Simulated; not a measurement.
Values are calculated unless marked as measured or tabulated.
The mean radii <r> (bohr) of the occupied orbitals of an atom or ion are listed with their occupations. Code: a radial shooting solver on a logarithmic mesh with Libxc functionals. Model: Dirac Kohn-Sham, PBEsol, spin-unpolarised, spherical densities, finite nucleus; Fermi nuclear charge, rms radius of each element as measured or else 0.836 A^(1/3) + 0.57 fm.

| orbital | occ. | <r> |
|---|---|---|
| 1s1/2 | 2 | 0.01052 |
| 2s1/2 | 2 | 0.04320 |
| 2p1/2 | 2 | 0.03387 |
| 2p3/2 | 4 | 0.04655 |
| 3s1/2 | 2 | 0.1139 |
| 3p1/2 | 2 | 0.1056 |
| 3p3/2 | 4 | 0.1282 |
| 3d3/2 | 4 | 0.1095 |
| 3d5/2 | 6 | 0.1158 |
| 4s1/2 | 2 | 0.2447 |
| 4p1/2 | 2 | 0.2405 |
| 4p3/2 | 4 | 0.2823 |
| 4d3/2 | 4 | 0.2742 |
| 4d5/2 | 6 | 0.2856 |
| 4f5/2 | 6 | 0.2655 |
| 4f7/2 | 8 | 0.2708 |
| 5s1/2 | 2 | 0.4880 |
| 5p1/2 | 2 | 0.4978 |
| 5p3/2 | 4 | 0.5822 |
| 5d3/2 | 4 | 0.6218 |
| 5d5/2 | 6 | 0.6482 |
| 6s1/2 | 2 | 1.013 |
| 6p1/2 | 2 | 1.083 |
| 5f5/2 | 6 | 0.7805 |
| 5f7/2 | 8 | 0.7986 |
| 6p3/2 | 4 | 1.278 |

Name the element and its charge. Open shells, if any, are shared by 2j + 1.

Answer. Z = 108, hassium, charge +8: Hs8+ in [Rn] 5f14. The 1s radius gives Z: for a bare nucleus <r> = (2 gamma + 1)/(2Z) with gamma = sqrt(1 - (Z/c)^2), 0.01033 bohr for Z = 108, and screening makes it slightly larger (0.01052 here). The occupations add up to 100, and the charge is Z minus that.

The run behind this took 0.18 s on one thread (processor not recorded).
